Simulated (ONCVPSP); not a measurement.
## copper: ONCV pseudisation with PBE, scalar-relativistic reference atom.

ONCVPSP 4.0.1 input, shortened (lines: element, Z, core and valence counts, functional; n l f; lmax; l rc ep ncon nbas qcut; lloc lpopt rc5 dvloc0; l nproj debl; icmod fcfact rcfact), PBE, scalar-relativistic:

```
  Cu 29.00    3    4        4      upf
    1    0    2.00
    2    0    2.00
    2    1    6.00
    3    0    2.00
    3    1    6.00
    3    2   10.00
    4    0    1.00
    2
    0    1.25    0.00    4    8   10.50
    1    0.65    0.00    3    7   11.70
    2    1.55    0.00    5    9   10.60
    4    5    0.50    0.00
    0    2    0.60
    1    1    2.30
    2    2    3.90
    3    4.00    1.25
```

All-electron outer shells of the reference configuration (PBE, scalar-relativistic, ld1.x):

```json
{"shell": "2p", "level (eV)": "-916.98", "outermost node (bohr)": "–", "outermost maximum (bohr)": "0.16"}
{"shell": "3s", "level (eV)": "-114.70", "outermost node (bohr)": "0.29", "outermost maximum (bohr)": "0.61"}
{"shell": "3p", "level (eV)": "-72.14", "outermost node (bohr)": "0.26", "outermost maximum (bohr)": "0.62"}
{"shell": "3d", "level (eV)": "-5.04", "outermost node (bohr)": "–", "outermost maximum (bohr)": "0.60"}
{"shell": "4s", "level (eV)": "-4.61", "outermost node (bohr)": "0.89", "outermost maximum (bohr)": "2.27"}
```

Results:

* Cutoffs needed: 100 Ha and 372 Ha (the cutoffs (Ha) at which the residual kinetic energy of the hardest occupied pseudo-wave falls to 1 and 0.1 mHa per electron)
* Ghost test: no bound ghost flagged; GHOST(+) flagged for s at 244.0 eV
* Configuration tests: 1 of 4 tests not solved or not reliable
* rms error of d²Exc/dni dnj: 3.27 mHa without and 0.65 mHa with the model core

Generation and tests took about 3 s on one core of a shared server CPU.
